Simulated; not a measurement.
All-electron atom: neutral roentgenium in [Rn] 5f13 6d10 7s2 (a chosen configuration; the ground configuration is not known).

All-electron calculation, Dirac Kohn-Sham, PBEsol, spin-unpolarised, spherical densities, finite nucleus; open shells fill j = l - 1/2 first; Fermi nuclear charge, rms radius 6.05 fm (estimated from 0.836 A^(1/3) + 0.57 fm). Program: a radial shooting solver on a logarithmic mesh with Libxc functionals.

Energy parts (eV):
total: -1256756.27
kinetic: 1775020.36
electron-nucleus: -3462631.11
Hartree: 449337.04
exchange-correlation: -18482.56

Orbitals (lengths in bohr, moments of r in powers of bohr; r(90%) holds 90 % of the orbital's charge):
\begin{tabular}{lrrrrrr}
orbital & occ. & eigenvalue (eV) & <r> & r(90%) & <r^2> & small-component weight \\ \hline
1s1/2 & 2 & -186664.5 & 0.01000 & 0.0190 & 0.0001457 & 2.01e-01 \\
2s1/2 & 2 & -37753.66 & 0.04100 & 0.0663 & 0.002071 & 4.95e-02 \\
2p1/2 & 2 & -36796.05 & 0.03187 & 0.0559 & 0.001337 & 5.02e-02 \\
2p3/2 & 4 & -26502.87 & 0.04508 & 0.0735 & 0.002485 & 3.81e-02 \\
3s1/2 & 2 & -10087.27 & 0.1085 & 0.162 & 0.01367 & 1.74e-02 \\
3p1/2 & 2 & -9612.617 & 0.1004 & 0.154 & 0.01194 & 1.75e-02 \\
3p3/2 & 4 & -7130.431 & 0.1239 & 0.186 & 0.01790 & 1.39e-02 \\
3d3/2 & 4 & -6377.869 & 0.1056 & 0.165 & 0.01311 & 1.38e-02 \\
3d5/2 & 6 & -5948.518 & 0.1121 & 0.173 & 0.01463 & 1.30e-02 \\
4s1/2 & 2 & -2864.751 & 0.2330 & 0.334 & 0.06156 & 6.76e-03 \\
4p1/2 & 2 & -2631.972 & 0.2284 & 0.332 & 0.05970 & 6.69e-03 \\
4p3/2 & 4 & -1927.647 & 0.2716 & 0.392 & 0.08387 & 5.30e-03 \\
4d3/2 & 4 & -1563.064 & 0.2630 & 0.388 & 0.07972 & 5.07e-03 \\
4d5/2 & 6 & -1448.123 & 0.2746 & 0.404 & 0.08663 & 4.78e-03 \\
4f5/2 & 6 & -969.3195 & 0.2539 & 0.387 & 0.07444 & 4.43e-03 \\
4f7/2 & 8 & -935.6353 & 0.2593 & 0.394 & 0.07748 & 4.31e-03 \\
5s1/2 & 2 & -736.7548 & 0.4618 & 0.650 & 0.2388 & 2.55e-03 \\
5p1/2 & 2 & -633.0117 & 0.4694 & 0.666 & 0.2479 & 2.44e-03 \\
5p3/2 & 4 & -432.3515 & 0.5543 & 0.785 & 0.3449 & 1.88e-03 \\
5d3/2 & 4 & -280.4964 & 0.5870 & 0.846 & 0.3905 & 1.64e-03 \\
5d5/2 & 6 & -251.8022 & 0.6126 & 0.882 & 0.4250 & 1.53e-03 \\
5f5/2 & 6 & -73.3428 & 0.7147 & 1.08 & 0.5940 & 1.10e-03 \\
5f7/2 & 7 & -67.3674 & 0.7315 & 1.10 & 0.6228 & 1.06e-03 \\
6s1/2 & 2 & -130.5454 & 0.9461 & 1.33 & 0.9975 & 7.53e-04 \\
6p1/2 & 2 & -93.3946 & 1.011 & 1.44 & 1.144 & 6.60e-04 \\
6p3/2 & 4 & -51.8218 & 1.245 & 1.78 & 1.739 & 4.42e-04 \\
6d3/2 & 4 & -10.2422 & 1.678 & 2.55 & 3.285 & 2.43e-04 \\
6d5/2 & 6 & -7.1489 & 1.833 & 2.82 & 3.961 & 2.04e-04 \\
7s1/2 & 2 & -9.1062 & 2.494 & 3.67 & 7.070 & 1.03e-04 \\
\end{tabular}

The highest occupied level is 6d5/2 at -7.149 eV. The density falls to 0.001 e/bohr^3 at r = 4.32 bohr. Summed over all electrons, <r^2> = 79.44 bohr^2, which gives a Langevin (diamagnetic) susceptibility term of -62.9 x 10^-6 cm^3/mol.

The calculation behind this took 0.27 s on one thread (processor not recorded).
